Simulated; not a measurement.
A structure relaxed at r2SCAN-D4/def2-SVP, charge 3, singlet:

```xyz
115

Sn    1.028    2.946   -1.486
Sn    3.565    1.005   -0.391
Sn    1.529    2.462    1.873
Sn    1.858   -1.818   -0.541
Sn   -0.631    0.179    3.025
Sn   -1.463    0.985   -2.548
Sn   -2.051    1.898    0.579
Sn    1.326   -0.517   -3.358
Sn    2.215   -1.365    2.554
Sn   -0.245   -3.354    1.354
Sn   -3.096   -1.209    0.275
Sn   -0.754   -2.875   -2.094
O     1.557    1.520   -0.017
O    -1.008    2.443   -1.101
O     0.577    1.370   -2.914
O     2.649   -0.375   -1.780
O     3.025   -0.741    0.770
O    -0.552    2.012    1.972
O     1.433    0.539    2.884
O     1.332   -2.534   -2.372
O     1.846   -3.028    1.100
O    -2.195    0.043    1.636
O     0.139   -1.722    2.667
O    -2.624    0.425   -0.900
O    -0.704   -0.916   -2.963
O    -0.241   -1.859   -0.236
O     3.153    2.626   -1.714
O     1.098    3.991    0.402
O     3.618    2.135    1.415
O    -2.337   -2.821    1.398
O    -0.479   -4.363   -0.555
O    -2.757   -2.473   -1.389
C     0.812    4.622   -2.820
C     1.065    5.976   -2.175
C     5.651    0.633   -0.753
C     6.581    1.392    0.184
C     1.812    3.726    3.590
C     0.520    4.076    4.315
C    -1.538    0.433    4.953
C    -2.730    1.380    4.885
C    -2.670    1.647   -4.195
C    -1.972    1.409   -5.528
C    -3.729    3.196    0.903
C    -4.444    3.525   -0.401
C     2.162   -0.849   -5.309
C     3.344   -1.806   -5.257
C     3.414   -2.082    4.184
C     2.785   -1.757    5.531
C    -0.360   -5.080    2.633
C    -1.741   -5.719    2.686
C    -5.217   -1.357    0.587
C    -5.642   -2.737    1.077
C    -1.281   -4.135   -3.757
C    -0.077   -4.820   -4.388
H     3.756    3.071   -2.328
H     1.144    4.950    0.525
H     4.389    2.527    1.850
H    -2.922   -3.596    1.382
H    -0.478   -5.322   -0.698
H    -3.441   -2.448   -2.078
H     1.502    4.417   -3.655
H    -0.214    4.536   -3.216
H     0.970    6.778   -2.925
H     0.335    6.199   -1.380
H     2.078    6.057   -1.750
H     5.760   -0.459   -0.659
H     5.815    0.893   -1.811
H     7.630    1.162   -0.062
H     6.468    2.485    0.097
H     6.432    1.108    1.238
H     2.516    3.177    4.235
H     2.333    4.623    3.216
H     0.733    4.740    5.168
H    -0.198    4.597    3.664
H     0.018    3.182    4.718
H    -1.815   -0.579    5.289
H    -0.738    0.799    5.616
H    -3.170    1.496    5.888
H    -2.443    2.384    4.536
H    -3.521    0.996    4.222
H    -3.627    1.109   -4.109
H    -2.871    2.714   -4.003
H    -2.612    1.765   -6.352
H    -1.017    1.952   -5.598
H    -1.777    0.340   -5.707
H    -4.375    2.678    1.630
H    -3.320    4.089    1.403
H    -5.298    4.192   -0.198
H    -3.785    4.047   -1.112
H    -4.841    2.625   -0.896
H     1.323   -1.230   -5.913
H     2.424    0.151   -5.688
H     3.719   -1.969   -6.280
H     4.179   -1.406   -4.662
H     3.068   -2.787   -4.843
H     3.520   -3.162    3.997
H     4.402   -1.615    4.044
H     3.434   -2.142    6.334
H     2.677   -0.673    5.690
H     1.798   -2.228    5.658
H     0.409   -5.768    2.245
H    -0.025   -4.732    3.623
H    -1.713   -6.632    3.303
H    -2.489   -5.053    3.144
H    -2.103   -6.027    1.690
H    -5.471   -0.563    1.307
H    -5.685   -1.089   -0.375
H    -6.737   -2.774    1.192
H    -5.372   -3.536    0.367
H    -5.211   -2.978    2.061
H    -2.017   -4.856   -3.364
H    -1.806   -3.476   -4.468
H    -0.404   -5.454   -5.228
H     0.653   -4.098   -4.785
H     0.457   -5.470   -3.678
```

Give its formula.

C₂₂H₆₁O₂₀Sn₁₂³⁺.

Summarise the bond lengths by kind (pairs closer than 1.2 times the sum of covalent radii, bridged metal pairs left out).

54 × O–Sn 2.04 to 2.25 Å; 11 × C–Sn 2.15 Å; 11 × C–C 1.52 Å; 55 × C–H 1.10 Å; 6 × H–O 0.97 Å.

In the def2 sets Sn takes a core potential; there is no spin–orbit coupling. Single mean-field runs in def2-SVP are fitted with def2-universal-jkfit.

Time and hardware: the r2SCAN-D4/def2-SVP relaxation behind this (115 atoms in its input) took 7.2 min of wall time on one NVIDIA H100 GPU, with 11 threads of AMD EPYC 7R13. Command: `dft run in.yaml --threads 11 --pin off --events-out ev --progress --plain --max-ram 174080MiB --backend cuda --devices 0, --max-vram 75GiB`. The host was shared with other jobs. The program was a development build.
